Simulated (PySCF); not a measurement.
Isomers of C10H8N2, mass 156.069 u with the commonest isotopes. Method: PBE0/pcSseg-1 in PySCF (dipole) on a GFN2-xTB geometry, gas phase. One conformer each, none proved a minimum here; rigid rotors.

Problem. Order these by out-of-plane moment Σ m c² = (Ia + Ib − Ic)/2, largest first.
A. `[CH:1]#[C:2][c:3]1[n:4][n:5][cH:6][c:7]([CH2:8][CH3:9])[c:10]1[C:11]#[CH:12]` with C6–C7–C8–C9 92°
B. `[cH:1]1[cH:2][c:3](-[c:4]2[cH:5][cH:6][n:7][cH:8][cH:9]2)[cH:10][cH:11][n:12]1` with C2–C3–C4–C5 -41°
C. `[CH:1]#[C:2][CH2:3][n:4]1[n:5][cH:6][c:7]2[cH:8][cH:9][cH:10][cH:11][c:12]12` with C2–C3–N4–N5 117°
D. `[cH:1]1[cH:2][cH:3][c:4](-[c:5]2[cH:6][cH:7][n:8][n:9][cH:10]2)[cH:11][cH:12]1` with C3–C4–C5–C6 39°
E. `[CH2:1]=[N:2][c:3]1[cH:4][cH:5][cH:6][c:7]2[cH:8][cH:9][cH:10][n:11][c:12]12` with C1–N2–C3–C4 138°

Solution. C (35.69 u·Å²), A (23.89 u·Å²), B (20.50 u·Å²), D (19.21 u·Å²), E (4.49 u·Å²).

Problem. Order these by rotational constant C, largest first.
A. `[CH:1]#[C:2][CH2:3][n:4]1[n:5][cH:6][c:7]2[cH:8][cH:9][cH:10][cH:11][c:12]12` with C2–C3–N4–N5 117°
B. `[cH:1]1[cH:2][c:3](-[c:4]2[cH:5][cH:6][n:7][cH:8][cH:9]2)[cH:10][cH:11][n:12]1` with C2–C3–C4–C5 -41°
C. `[CH2:1]=[N:2][c:3]1[cH:4][cH:5][cH:6][c:7]2[cH:8][cH:9][cH:10][n:11][c:12]12` with C1–N2–C3–C4 138°
D. `[CH:1]#[C:2][c:3]1[n:4][n:5][cH:6][c:7]([CH2:8][CH3:9])[c:10]1[C:11]#[CH:12]` with C6–C7–C8–C9 92°

Solution. C (624.3 MHz), A (599.9 MHz), D (562.9 MHz), B (483.5 MHz).

Problem. Order these by rotational constant B, smallest first.
A. `[CH2:1]=[N:2][c:3]1[cH:4][cH:5][cH:6][c:7]2[cH:8][cH:9][cH:10][n:11][c:12]12` with C1–N2–C3–C4 138°
B. `[cH:1]1[cH:2][c:3](-[c:4]2[cH:5][cH:6][n:7][cH:8][cH:9]2)[cH:10][cH:11][n:12]1` with C2–C3–C4–C5 -41° (4,4'-bipyridine)
C. `[CH:1]#[C:2][CH2:3][n:4]1[n:5][cH:6][c:7]2[cH:8][cH:9][cH:10][cH:11][c:12]12` with C2–C3–N4–N5 117°
D. `[CH:1]#[C:2][c:3]1[n:4][n:5][cH:6][c:7]([CH2:8][CH3:9])[c:10]1[C:11]#[CH:12]` with C6–C7–C8–C9 92°

Solution. B (548.6 MHz), C (826.0 MHz), D (883.3 MHz), A (1088 MHz).

```
             SMILES  point group  Ia (u·Å²)  Ib (u·Å²)  Ic (u·Å²)      κ  μa (D)  μb (D)  μc (D)
c1cc(-c2ccncc2)ccn1           D2     165.03     921.16    1045.20  -0.95    0.00    0.00    0.00
  C#CCn1ncc2ccccc21           C1     301.92     611.83     842.38  -0.58    0.08    1.49    0.46
  C=Nc1cccc2cccnc12           C1     353.86     464.62     809.49   0.15    1.86    0.49    1.24
c1ccc(-c2ccnnc2)cc1           C1     167.87     911.29    1040.73  -0.95    4.46    1.97    0.72
 C#Cc1nncc(CC)c1C#C           C1     373.40     572.16     897.79  -0.19    2.59    4.15    0.35
```

Time and hardware: 5 timed runs behind this (PBE0/pcSseg-1 NMR shielding; inputs of 20 atoms) took 58 s to 2.7 min of wall time each (median 77 s), on one thread of Arm Neoverse V1 (where recorded). Some hosts were shared, so the times are rough.
